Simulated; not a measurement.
Reaction (substitution at a C–N bond): `NC[SiH2][SiH3]` + HCl → `[SiH3][SiH2]CCl` + NH₃

Gas-phase electronic energies from the program, PBE0-D4/def2-TZVP geometries. CCSD(T)/CBS adds triple-zeta CCSD(T) − MP2 to the extrapolated MP2 energy (def2 sets, frozen cores). This one scheme is used for every species. Functionals use def2-TZVPP. B3LYP here is the variant with VWN-RPA as its local correlation; programs differ in this. Each species was taken in one conformer, which may not be the lowest.

| level | ΔE (kcal/mol) | difference from CCSD(T)/CBS |
| --- | --- | --- |
| PBE-D4 | -4.9 | 0.4 |
| r2SCAN-D4 | -5.1 | 0.2 |
| PBE0-D4 | -4.5 | 0.8 |
| B3LYP-D4 | -5.0 | 0.3 |
| ωB97X-V | -4.4 | 0.9 |
| ωB97M-V | -4.7 | 0.6 |
| B2PLYP | -5.0 | 0.3 |
| PBE | -4.9 | 0.4 |
| r2SCAN | -5.2 | 0.1 |
| PBE0 | -4.5 | 0.8 |
| B3LYP | -4.9 | 0.4 |
| HF/def2-TZVPP | -4.4 | 0.9 |
| MP2/def2-TZVPP | -5.0 | 0.3 |
| SCS-MP2/def2-TZVPP | -4.9 | 0.4 |
| CCSD/def2-TZVPP | -4.0 | 1.3 |
| CCSD(T)/def2-TZVPP | -4.3 | 1.0 |
| HF/def2-QZVPP | -4.5 | 0.8 |
| MP2/def2-QZVPP | -5.6 | -0.3 |
| SCS-MP2/def2-QZVPP | -5.4 | -0.1 |
| HF/CBS(def2) | -4.5 | 0.8 |
| MP2/CBS(def2) | -6.0 | -0.7 |
| CCSD/CBS(def2) | -5.0 | 0.3 |
| CCSD(T)/CBS | -5.3 | 0 |

Largest T1 diagnostic among the species: 0.011.

CCSD(T)/CBS has its own doubt, a few kJ/mol and more with outer-core shells, so smaller differences from it don't rank the levels.

Wall times of runs on species here (2 to 13 atoms): B97M-V/def2-TZVPP single point (3 runs), 0.7 to 11 s each; r2SCAN-D4/def2-TZVPP single point (4 runs), 0.6 to 5.5 s each; wB97M-V/def2-TZVPP single point (4 runs), 0.8 to 13 s each; CCSD(T)/def2-TZVPP single point (4 runs), 0.25 s to 2.6 min each. They ran on 2 to 4 threads of AMD EPYC 7R13 or Arm Neoverse V2 (where recorded). Some hosts were shared, so the times are rough. The program was a development build.
